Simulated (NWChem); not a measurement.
Species: Al₂F₆; SMILES of its parts [F][Al]([F])[F].[F][Al]([F])[F]

```xyz
8

Al     0.0000     1.3885     0.0000
Al     0.0000    -1.3885     0.0000
F      0.0000     0.0000     1.1699
F      1.4556     2.1511     0.0000
F     -1.4556     2.1511     0.0000
F      0.0000     0.0000    -1.1699
F      1.4556    -2.1511     0.0000
F     -1.4556    -2.1511     0.0000
```
Atoms are numbered in this order, from 1.

All runs: NWChem. The geometry was optimised at PBE0/def2-SVP. Level B3LYP/def2-SVP: energy and gradient; each run changes one setting, and changes count from the defaults (medium grid, exact Coulomb integrals, symmetry on).

### Question
Which setting moves the energy most, and by about how much (Becke weights; coarse grid; extra-fine grid; defaults)?

### Answer
coarse grid, by about 100 μHa.
```
setting          size of the energy change (μHa)  largest change of a gradient component (μHa/bohr)
---------------  -------------------------------  -------------------------------------------------
defaults                                    < 10                                               < 30
extra-fine grid                             < 10                                               < 30
coarse grid                                  100                                                200
Becke weights                                 30                                                300
```
